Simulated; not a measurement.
Results of a calculation; reference values are marked as such.
Polarisabilities and homonuclear dispersion coefficients (atomic units). Code: a radial shooting solver on a logarithmic mesh with Libxc functionals. Model: scalar-relativistic Kohn-Sham, LB94 model potential, spin-polarised, spherical densities, finite nucleus; open shells are filled with parallel spins first (spin-orbit coupling, left out, can overturn this in heavy ions); Fermi nuclear charge, rms radius of each element as measured or else 0.836 A^(1/3) + 0.57 fm. Response by self-consistent Sternheimer equations with the Hartree and adiabatic LDA kernel, the relativistic mass of each level held fixed and spin-orbit coupling left out. For heavy and open-shell atoms this level of theory can miss by tens of per cent. "Uncoupled" leaves out the induced potential. Quadrupole and octupole values are given only where no p, d or f shell is open.

At3+: configuration [Hg] 6p2; alpha1 (bohr^3) 10.70; alpha1, uncoupled 17.70; C6 73.33
At+: configuration [Hg] 6p4; alpha1 (bohr^3) 23.04; alpha1, uncoupled 37.24; C6 226.2
Si3+: configuration [Ne] 3s1; alpha1 (bohr^3) 6.276; alpha1, uncoupled 7.446; alpha2 (bohr^5) 11.75; alpha3 (bohr^7) 42.55; C6 11.05; C8 139.7
In+: configuration [Kr] 4d10 5s2; alpha1 (bohr^3) 19.48; alpha1, uncoupled 37.52; alpha2 (bohr^5) 90.52; alpha3 (bohr^7) 815.5; C6 126.9; C8 3393
Gd3+: configuration [Xe] 4f7; alpha1 (bohr^3) 5.663; alpha1, uncoupled 10.45; C6 31.79
Ti2+: configuration [Ar] 3d2; alpha1 (bohr^3) 4.442; alpha1, uncoupled 5.727; C6 13.63
Se3+: configuration [Ar] 3d10 4s2 4p1; alpha1 (bohr^3) 5.960; alpha1, uncoupled 9.714; C6 20.37

Cost: 7 timed runs behind this needed 0.33 to 2.2 s of wall time each (median 1.2 s), on one thread (processor not recorded).
